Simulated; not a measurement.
Harmonic frequencies (cm⁻¹) at PBE0-D4/def2-TZVP from the program: 75, 91, 100, 333, 351, 402, 440, 450, 494, 532, 570, 635, 666, 736, 758, 861, 879, 898, 919, 933, 942, 1368, 2152, 2215, 2227, 2233, 2233, 2255, 3126, 3208.

Which molecule is it?
A. `[SiH3][GeH]1[CH2][SiH2]1`
B. `OC1(O)CB1F`
C. `NC1(O)N[SiH2]1`
D. `C[BH][Ga]([NH2])[OH]`

A.

Wall-clock times of runs on species here: PBE0-D4/def2-TZVP vibrational analysis (4 runs), 43 s to 2.5 min each. They ran on 2 to 4 threads of various AMD EPYC, Arm Neoverse and Intel Xeon processors (where recorded), plus one NVIDIA H100 GPU for one of the runs. Some shared hosts and GPUs; development build.
